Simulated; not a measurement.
Fl, configuration [Rn] 5f14 6d10 7s2 7p2 (a chosen configuration; the ground configuration is not known).

All-electron calculation, scalar-relativistic Kohn-Sham, AM05, spin-polarised, spherical densities, finite nucleus; open shells are filled with parallel spins first (spin-orbit coupling, left out, can overturn this in heavy ions); Fermi nuclear charge, rms radius 6.1 fm (estimated from 0.836 A^(1/3) + 0.57 fm). Program: a radial shooting solver on a logarithmic mesh with Libxc functionals.

Energy parts (hartree):
| part | energy |
|---|---|
| total | -49209.2455 |
| kinetic | 66171.0042 |
| electron-nucleus | -132098.5223 |
| Hartree | 17403.5966 |
| exchange-correlation | -685.3240 |

Orbitals (lengths in bohr, moments of r in powers of bohr):
| orbital | occ. | eigenvalue (hartree) | <r^4> | <r> |
|---|---|---|---|---|
| 1s up | 1 | -7411.990 | 5.546e-08 | 0.009474 |
| 1s down | 1 | -7411.990 | 5.546e-08 | 0.009474 |
| 2s up | 1 | -1522.699 | 6.658e-06 | 0.03981 |
| 2s down | 1 | -1522.699 | 6.658e-06 | 0.03981 |
| 2p up | 3 | -1129.119 | 8.424e-06 | 0.04060 |
| 2p down | 3 | -1129.119 | 8.424e-06 | 0.04060 |
| 3s up | 1 | -409.9604 | 0.0002384 | 0.1042 |
| 3s down | 1 | -409.9602 | 0.0002384 | 0.1042 |
| 3p up | 3 | -305.2546 | 0.0003655 | 0.1145 |
| 3p down | 3 | -305.2544 | 0.0003655 | 0.1145 |
| 3d up | 5 | -244.0139 | 0.0002973 | 0.1059 |
| 3d down | 5 | -244.0137 | 0.0002973 | 0.1059 |
| 4s up | 1 | -118.1795 | 0.004437 | 0.2222 |
| 4s down | 1 | -118.1792 | 0.004437 | 0.2222 |
| 4p up | 3 | -84.32813 | 0.007406 | 0.2512 |
| 4p down | 3 | -84.32785 | 0.007405 | 0.2512 |
| 4d up | 5 | -61.06177 | 0.009025 | 0.2596 |
| 4d down | 5 | -61.06149 | 0.009025 | 0.2596 |
| 4f up | 7 | -39.77573 | 0.008098 | 0.2458 |
| 4f down | 7 | -39.77546 | 0.008098 | 0.2458 |
| 5s up | 1 | -31.26349 | 0.06305 | 0.4369 |
| 5s down | 1 | -31.26302 | 0.06305 | 0.4369 |
| 5p up | 3 | -19.91525 | 0.1178 | 0.5083 |
| 5p down | 3 | -19.91477 | 0.1178 | 0.5083 |
| 5d up | 5 | -11.37791 | 0.1997 | 0.5720 |
| 5d down | 5 | -11.37728 | 0.1997 | 0.5720 |
| 5f up | 7 | -3.61200 | 0.4504 | 0.6726 |
| 5f down | 7 | -3.61117 | 0.4503 | 0.6726 |
| 6s up | 1 | -5.97288 | 1.046 | 0.8824 |
| 6s down | 1 | -5.97170 | 1.046 | 0.8824 |
| 6p up | 3 | -2.84836 | 2.688 | 1.105 |
| 6p down | 3 | -2.84768 | 2.678 | 1.105 |
| 6d up | 5 | -0.63038 | 12.95 | 1.552 |
| 6d down | 5 | -0.62304 | 12.14 | 1.536 |
| 7s up | 1 | -0.57753 | 43.82 | 2.180 |
| 7s down | 1 | -0.55143 | 40.99 | 2.145 |
| 7p up | 2 | -0.13333 | 358.4 | 3.538 |

The highest occupied level is 7p up at -3.628 eV. The electron density at the nucleus is 4.871e+07 e/bohr^3 (large components only). The spin density at the nucleus is -128.4 e/bohr^3 (1s -2.4, 2s 1.0, 3s 0.4, 4s 0.0, 5s 0.3, 6s 2.9, 7s -130.5). The density falls to 0.001 e/bohr^3 at r = 4.83 bohr.

Run time: the calculation behind this needed 0.34 s (wall time) on one thread (processor not recorded).
